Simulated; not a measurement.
A made-up structure of C₂H₄OSi, singlet:

```csv
atom,x (Å),y (Å),z (Å)
C1,-0.0542,1.4655,-0.3423
Si2,-1.1717,-0.0507,0.0143
C3,-0.1200,-1.3692,0.1543
O4,0.3256,-2.5667,0.2373
H5,0.7184,1.2448,-1.0770
H6,-0.2417,-1.3160,1.2059
H7,-0.6820,2.2741,-0.7187
H8,0.5680,-2.8008,1.1493
```

It is relaxed with PBE-D4/def2-SVP and then PBE0-D4/def2-TZVP. Atoms count as bonded within 1.22 times the sum of their covalent radii (H–H: 0.88 Å). The end point is not checked to be a true minimum.

(1) Does its bonding change? (Judge from chemistry; the calculation decides.)

Answers

(1) Computed: No: no bond forms or breaks.

Where it ends: The first stage lowers the energy by 2.54 eV in 14 steps. It ends as C₂H₄OSi (C=[Si]=CO):
```
atom    x (Å)    y (Å)    z (Å)
  C1  -0.2749   1.4501  -0.6958
 Si2  -0.9364   0.0207  -0.0227
  C3   0.0573  -1.3332   0.6488
  O4   0.1516  -2.5447   0.1059
  H5   0.7772   1.5599  -0.9297
  H6   0.2217  -1.3110   1.7321
  H7  -0.9238   2.2646  -0.9934
  H8   0.2697  -3.2254   0.7779
```

For scale, one of the runs: PBE0-D4/def2-TZVP relaxation, 154 basis functions, launched by `dft run in.yaml --threads 2 --pin off --events-out ev --progress --plain --max-ram 4352MiB`. The run took about 78 s on 2 CPU threads of an Arm Neoverse N1 (shared host).
